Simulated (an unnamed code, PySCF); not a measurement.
Species: SiHCl, charge 0, multiplicity 3. 
Structure (B3LYP-D3(BJ)/def2-TZVP (unnamed code) minimum search):
```xyz
3

Si     0.8439    -0.2114     0.6354
H      2.0691    -0.5813    -0.1310
Cl    -0.8167     0.2083    -0.5156
```
Charge 0, spin multiplicity 3.

Wanted: vertical ionisation energy (to the doublet state of charge +1; each state is the SCF solution reached for its spin), in eV. Cores are frozen in MP2, double hybrids, RPA and coupled cluster. Open shells: UHF or UKS. Spin-orbit coupling is left out. Non-relativistic. CBS(X,Y): correlation extrapolated as X^-3; Hartree-Fock from the larger set.

CCSD(T)/CBS(aug-cc-pV(T+d)Z,aug-cc-pV(Q+d)Z) (unnamed code) gives 7.86 eV.

### Question
Another calculation gave 7.67 eV. Which level was it?
A. r2SCAN/def2-TZVPD (unnamed code)
B. M06-2X/def2-TZVPD (PySCF)
C. B2PLYP/def2-TZVPD (unnamed code)

### Answer
C, B2PLYP/def2-TZVPD (unnamed code). The others give 7.80 (M06-2X), 7.94 (r2SCAN) eV.
